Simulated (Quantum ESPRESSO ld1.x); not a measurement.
The numbers below are computed, except where a source is named.
U45+, 47 electrons, occupied as [Kr] 4d10 4f1 (the NIST ground configuration). Level of theory: scalar-relativistic Kohn-Sham, LDA (Slater exchange, Perdew-Zunger correlation), spin-polarised, spherical densities, point nucleus; open shells are filled with parallel spins first (ld1.x of Quantum ESPRESSO 7.5).

X-ray form factor f0, the Fourier transform of the density (f0(0) = 47):

| sin(theta)/lambda (1/angstrom) | f0 (electrons) |
|---|---|
| 0.05 | 46.952 |
| 0.1 | 46.807 |
| 0.15 | 46.567 |
| 0.2 | 46.234 |
| 0.25 | 45.811 |
| 0.3 | 45.303 |
| 0.4 | 44.048 |
| 0.5 | 42.515 |
| 0.6 | 40.755 |
| 0.8 | 36.787 |
| 1 | 32.602 |
| 1.25 | 27.651 |
| 1.5 | 23.463 |
| 2 | 17.809 |

The calculation behind this took 0.85 s (wall time) on one thread (processor not recorded).
